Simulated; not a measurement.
Reactions of CH4ClFSSi (`FC[SiH](S)Cl`).

Program: an electronic-structure code. Geometries: PBE0-D4/def2-TZVP. ΔE: electronic, gas phase. CCSD(T)/CBS adds triple-zeta CCSD(T) − MP2 to the extrapolated MP2 energy (def2 sets, frozen cores). This one scheme is used for every species. DFT in def2-TZVPP. B3LYP here is the variant with VWN-RPA as its local correlation; programs differ in this. Each species was taken in one conformer, which may not be the lowest.

| reaction | CCSD(T)/CBS(def2) (kJ/mol) |
| --- | --- |
| `FC[SiH](S)Cl` + H₂O → `O[SiH](S)Cl` + `CF` | ? |
| `FC[SiH](S)Cl` + `COCF` → `FCCOCF` + `S[SiH2]Cl` | 2 |
| `FC[SiH](S)Cl` + H₂O → `OC[SiH](S)Cl` + H–F | -10 |
| `FC[SiH](S)Cl` + `C[SiH2]O` → `C[SiH](O)CF` + `S[SiH2]Cl` | -6 |

(1) Fill in the missing values. (Estimate.)

Largest T1 diagnostic: 0.011, for `FCCOCF`.

Results:

(1) The calculation gave: `FC[SiH](S)Cl` + H₂O → `O[SiH](S)Cl` + `CF`: -122.6 kJ/mol.

Wall-clock times of runs on species here: CCSD(T)/def2-TZVPP single point (11 runs), 0.25 s to 3.5 min each. They ran on 2 to 4 threads of various Arm Neoverse and Intel Xeon processors (where recorded). Some shared hosts; development build.
